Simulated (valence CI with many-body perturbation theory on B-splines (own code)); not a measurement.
**Fm⁹²⁺: what each term of the Hamiltonian does**

Computed by valence CI with perturbative core correlation (CI+MBPT): six valence electrons over a frozen Dirac-Fock core [He], radial functions for each j: 9 s, 9 p, 8 d, 6 f, 3 g, 1 h, with the one-electron correlation potential Σ1, the two-electron term Σ2, the three-electron term Σ3, Breit, model QED; selected CI, second order for the rest, scaled by the run's own slope (own B-spline code, finite nucleus).

The last digits are not significant, and no measured levels were compared; by estimate large intervals hold to a few tenths of a per cent, small ones and those within an open d or f shell to about a per cent. Among the levels kept, up to 2400 cm⁻¹ of a level comes from second order outside the variational space, and about a tenth of that is noise between levels of different J, which matters for small intervals.

Each rung adds one term. CI alone is the Dirac-Coulomb CI over the frozen core; QED comes last and gives the full result, which names the levels. Energies are above (2s^2 2p1/2^2 2p3/2^2) J=2 on the same rung, in eV.

Levels are named by their leading jj configuration (3d3/2^4 stands for four electrons in 3d with j = 3/2), which in mixed levels can hold well under half, so a name can repeat and another be missing. Letters in brackets count levels of one name in rising energy.

```
                          Level  CI alone    Σ1    Σ2    Σ3   Breit     QED   Full
     (2s^2 2p1/2^2 2p3/2^2) J=0        75   0.0  +0.5  -0.1   +22.5    -0.1     98
       (2s^2 2p1/2 2p3/2^3) J=1      6074  +0.6  +0.3  -0.3   -62.6    +1.2   6013
       (2s^2 2p1/2 2p3/2^3) J=2      6109  +0.6  +0.3  -0.3   -83.1    +1.2   6028
       (2s 2p1/2^2 2p3/2^3) J=2      6755   0.0  -0.5  -0.5   -22.4   -52.1   6679
       (2s 2p1/2^2 2p3/2^3) J=1      6879   0.0  -0.7  -0.7   -12.1   -52.2   6813
             (2s^2 2p3/2^4) J=0     12235  +1.2  +0.8  -0.5  -125.7    +2.1  12113
         (2s 2p1/2 2p3/2^4) J=0     12853  +0.6  +0.2  -0.7   -79.6   -51.1  12723
         (2s 2p1/2 2p3/2^4) J=1     12913  +0.6  -0.2  -0.7   -95.6   -51.1  12766
          (2p1/2^2 2p3/2^4) J=0     13684  -0.1  -0.8  -1.0   -28.4  -104.2  13550
    (2s^2 2p1/2^2 2p3/2 3s) J=2     15519  +0.2  +0.2  -0.3   -20.5    +7.1  15505
    (2s^2 2p1/2^2 2p3/2 3s) J=1     15531  +0.2  +0.2  -0.3   -19.3    +7.1  15519
 (2s^2 2p1/2^2 2p3/2 3p1/2) J=2     15723  +0.1  +0.1  -0.3    -6.6    -8.5  15707
 (2s^2 2p1/2^2 2p3/2 3p1/2) J=1     15717  +0.1  +0.2  -0.3    -0.3    -8.5  15708
 (2s^2 2p1/2^2 2p3/2 3p3/2) J=3     17480  +0.2  +0.3  -0.3   -28.3    -7.6  17444
 (2s^2 2p1/2^2 2p3/2 3p3/2) J=1     17479  +0.2  +0.2  -0.3   -26.2    -7.6  17446
 (2s^2 2p1/2^2 2p3/2 3p3/2) J=2     17522  +0.2  +0.1  -0.3   -24.8    -7.6  17490
 (2s^2 2p1/2^2 2p3/2 3p3/2) J=0     17555  +0.2  +0.6  -0.3   -16.2    -7.6  17532
 (2s^2 2p1/2^2 2p3/2 3d3/2) J=2     17654  +0.3  +0.2  -0.3   -23.9   -10.5  17620
 (2s^2 2p1/2^2 2p3/2 3d3/2) J=3     17670  +0.3  +0.3  -0.3   -30.1   -10.5  17629
 (2s^2 2p1/2^2 2p3/2 3d3/2) J=1     17671  +0.3  +0.2  -0.3   -23.5   -10.5  17637
 (2s^2 2p1/2^2 2p3/2 3d3/2) J=0     17671  +0.3  +0.6  -0.3   -12.4   -10.5  17649
 (2s^2 2p1/2^2 2p3/2 3d5/2) J=4     18041  +0.3  +0.6  -0.3   -35.8    -9.7  17996
 (2s^2 2p1/2^2 2p3/2 3d5/2) J=2     18056  +0.3  +0.3  -0.3   -32.8    -9.7  18014
 (2s^2 2p1/2^2 2p3/2 3d5/2) J=3     18080  +0.3  +0.3  -0.3   -37.0    -9.7  18033
 (2s^2 2p1/2^2 2p3/2 3d5/2) J=1     18094  +0.3  +0.2  -0.3   -28.9    -9.7  18056
(2s^2 2p1/2 2p3/2^2 3s) J=2 [a]     21595  +0.8  +0.6  -0.5   -95.0    +8.3  21509
(2s^2 2p1/2 2p3/2^2 3s) J=1 [a]     21614  +0.8  +0.6  -0.5   -95.6    +8.4  21528
    (2s^2 2p1/2 2p3/2^2 3s) J=3     21642  +0.8  +0.7  -0.5  -123.0    +8.4  21528
(2s^2 2p1/2 2p3/2^2 3s) J=2 [b]     21654  +0.8  +0.6  -0.5  -118.8    +8.4  21544
    (2s^2 2p1/2 2p3/2^2 3s) J=0     21699  +0.8  +0.9  -0.6   -84.3    +8.2  21624
(2s^2 2p1/2 2p3/2^2 3s) J=1 [b]     21706  +0.8  +0.6  -0.6   -88.8    +8.3  21627
```

The middle columns are the shifts that each term adds.

Task: How does the ionisation energy move along the ladder, and which term matters most?

Result: CI alone 31383, + Σ1 31383, + Σ2 31384, + Σ3 31383, + Breit 31346, + QED 31336 eV. The largest step is Breit, -37 eV. NIST lists 31300 ± 400 eV (theoretical).

Timing: the run behind this needed 4.7 min of wall time on one thread of Intel Xeon at 2.3 GHz. The host was shared, so the time is rough.
